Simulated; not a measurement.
Born–Oppenheimer molecular dynamics of CH5Cl2In (9 atoms, charge 0, multiplicity 1). It starts at the highest image of a converged band. Of that band: Neighbouring images differ by up to 1.8 eV, so the band resolves the path poorly. A vibrational analysis at the climbing image gives one clearly imaginary mode, 1673i cm⁻¹: a first-order saddle point.

Theory: RKS PBE-D4/def2-SVP.

* ensemble: NVE (velocity Verlet)
* time step: 0.5 fs
* steps asked: 200
* starting velocities drawn for: 100 K
* seed: 11203

First frame:

```xyz
9
Properties=species:S:1:pos:R:3
In -0.092 -0.381 0.027
C -0.051 -0.056 2.373
H -1.030 0.423 2.567
H 0.091 -0.831 3.163
H 0.786 0.662 2.487
Cl 1.886 0.329 -1.023
Cl -2.232 -0.068 -0.887
H 0.111 -2.173 0.819
H 0.059 -1.373 1.605
```

Problem. How far do the bonds stretch over the last three quarters of this one trajectory? (Pairs bonded in most of those frames.)

Solution. 
```json
{"bond": "In1–Cl6", "mean (Å)": "2.399", "spread (Å)": "0.027", "shortest": "2.35", "longest": "2.43"}
{"bond": "In1–Cl7", "mean (Å)": "2.397", "spread (Å)": "0.025", "shortest": "2.35", "longest": "2.43"}
{"bond": "In1–H8", "mean (Å)": "1.767", "spread (Å)": "0.097", "shortest": "1.61", "longest": "1.92"}
{"bond": "C2–H3", "mean (Å)": "1.119", "spread (Å)": "0.055", "shortest": "1.02", "longest": "1.21"}
{"bond": "C2–H4", "mean (Å)": "1.120", "spread (Å)": "0.046", "shortest": "1.02", "longest": "1.22"}
{"bond": "C2–H5", "mean (Å)": "1.113", "spread (Å)": "0.029", "shortest": "1.06", "longest": "1.16"}
{"bond": "C2–H9", "mean (Å)": "1.143", "spread (Å)": "0.102", "shortest": "0.97", "longest": "1.31"}
```

Mean temperature of the second half: 1872 K. The conserved energy stayed within 0.95 meV per atom of its start (net change -0.22 meV per atom), so the integration is sound. The kinetic energy rose, since the run started high on the potential surface and went downhill. It ends in pieces (CH4 + Cl2HIn), so much of that is their flight and rotation, not heat. A run of 0.1 ps of so small a system gives no equilibrium averages. The orbitals stay closed-shell, which can raise the energy where a bond breaks towards radicals; this wasn't checked here.

Run time: 6.1 min on 2 threads of Arm Neoverse V1, with other jobs on the host, peak memory 0.14 GiB.
